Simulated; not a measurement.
The numbers below are computed, except where a source is named.
Db, configuration [Rn] 5f14 6d3 7s2 (the NIST ground configuration). Code: a radial shooting solver on a logarithmic mesh with Libxc functionals. Model: scalar-relativistic Kohn-Sham, PBE, spin-polarised, spherical densities, finite nucleus; open shells are filled with parallel spins first (spin-orbit coupling, left out, can overturn this in heavy ions); Fermi nuclear charge, rms radius 5.96 fm (estimated from 0.836 A^(1/3) + 0.57 fm).

Normalised radial functions P(r) = r R(r), r in bohr:

```
   r/bohr * 5f down, o 7s up, + 6d up (the largest magnitude, 1.08, reaches the edge; | marks zero, & curves that meet)
0.0007707                             &o
 0.001236                             &o
 0.001997                             &o
 0.003201                             &o
 0.005173                             &o
 0.008294                             &o
   0.0134                             &
  0.02149                           o *+
  0.03473                           o |*+
  0.05568                             |o*+
  0.08998                             |  &   *
   0.1442                            &|             *
   0.2331                        + o  |             *
   0.3737                        *    | +  o
    0.604  *                         o|      +
   0.9683    *                o  +    |
    1.565             +    *          |     o
    2.509              +            * |               o
    4.054                     +       *          o
      6.5                           + *  o
     10.5                             &
```

5f down: eigenvalue -23.105 eV, 1 radial node at r = 0.338 bohr, <r> = 0.896 bohr, 90 % of the charge inside 1.39 bohr. 7s up: eigenvalue -6.866 eV, 6 radial nodes at r = 0.0118, 0.0505, 0.131, 0.283, 0.585, 1.33 bohr, <r> = 3.08 bohr, 90 % of the charge inside 4.53 bohr. 6d up: eigenvalue -3.458 eV, 3 radial nodes at r = 0.129, 0.335, 0.820 bohr, <r> = 2.52 bohr, 90 % of the charge inside 4.02 bohr.

Time and hardware: the calculation behind this took 0.52 s on one thread (processor not recorded).
